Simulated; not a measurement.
Values are calculated unless marked as measured or tabulated.
The curium ion Cm42+, configuration [Kr] 4d10 4f8.

Code: a radial shooting solver on a logarithmic mesh with Libxc functionals. Model: scalar-relativistic Kohn-Sham, BLYP, spin-polarised, spherical densities, finite nucleus; open shells are filled with parallel spins first (spin-orbit coupling, left out, can overturn this in heavy ions); Fermi nuclear charge, rms radius 5.8153 fm.

Energy parts (eV):
total: -821004.42
kinetic: 987398.23
electron-nucleus: -2002357.28
Hartree: 206024.84
exchange-correlation: -12070.21

Orbitals (lengths in bohr, moments of r in powers of bohr):
[
 {"orbital": "1s down", "occ.": "1", "eigenvalue (eV)": "-130398.0", "<1/r>": "132.6"},
 {"orbital": "1s up", "occ.": "1", "eigenvalue (eV)": "-130398.0", "<1/r>": "132.6"},
 {"orbital": "2s up", "occ.": "1", "eigenvalue (eV)": "-26145.05", "<1/r>": "31.30"},
 {"orbital": "2s down", "occ.": "1", "eigenvalue (eV)": "-26144.68", "<1/r>": "31.30"},
 {"orbital": "2p up", "occ.": "3", "eigenvalue (eV)": "-21702.02", "<1/r>": "25.52"},
 {"orbital": "2p down", "occ.": "3", "eigenvalue (eV)": "-21701.67", "<1/r>": "25.52"},
 {"orbital": "3s up", "occ.": "1", "eigenvalue (eV)": "-7914.159", "<1/r>": "11.53"},
 {"orbital": "3s down", "occ.": "1", "eigenvalue (eV)": "-7904.722", "<1/r>": "11.54"},
 {"orbital": "3p up", "occ.": "3", "eigenvalue (eV)": "-6689.775", "<1/r>": "9.921"},
 {"orbital": "3p down", "occ.": "3", "eigenvalue (eV)": "-6679.626", "<1/r>": "9.933"},
 {"orbital": "3d up", "occ.": "5", "eigenvalue (eV)": "-5700.141", "<1/r>": "9.155"},
 {"orbital": "3d down", "occ.": "5", "eigenvalue (eV)": "-5692.240", "<1/r>": "9.166"},
 {"orbital": "4s up", "occ.": "1", "eigenvalue (eV)": "-3176.287", "<1/r>": "5.226"},
 {"orbital": "4s down", "occ.": "1", "eigenvalue (eV)": "-3162.723", "<1/r>": "5.215"},
 {"orbital": "4p up", "occ.": "3", "eigenvalue (eV)": "-2757.804", "<1/r>": "4.601"},
 {"orbital": "4p down", "occ.": "3", "eigenvalue (eV)": "-2745.348", "<1/r>": "4.590"},
 {"orbital": "4d up", "occ.": "5", "eigenvalue (eV)": "-2372.730", "<1/r>": "4.219"},
 {"orbital": "4d down", "occ.": "5", "eigenvalue (eV)": "-2360.352", "<1/r>": "4.208"},
 {"orbital": "4f up", "occ.": "7", "eigenvalue (eV)": "-1996.792", "<1/r>": "3.935"},
 {"orbital": "4f down", "occ.": "1", "eigenvalue (eV)": "-1982.186", "<1/r>": "3.926"}
]

The highest occupied level is 4f down at -1982.2 eV. The density falls to 0.001 e/bohr^3 at r = 0.95 bohr. The spin density at the nucleus is -150.0 e/bohr^3 (1s 0.3, 2s -34.8, 3s -313.0, 4s 197.5). Summed over all electrons, <r^2> = 3.180 bohr^2, which gives a Langevin (diamagnetic) susceptibility term of -2.52 x 10^-6 cm^3/mol. Spin moment in Bohr magnetons: 6. For comparison, the ionisation energy in NIST's Atomic Spectra Database is 1980 eV (theoretical). In exact Kohn-Sham theory the highest level is minus the ionisation energy, but local and semilocal functionals leave it too shallow, through self-interaction and a potential that decays too fast; potentials with the right tail come closer.

The calculation behind this took 0.24 s of wall time on one thread (processor not recorded).
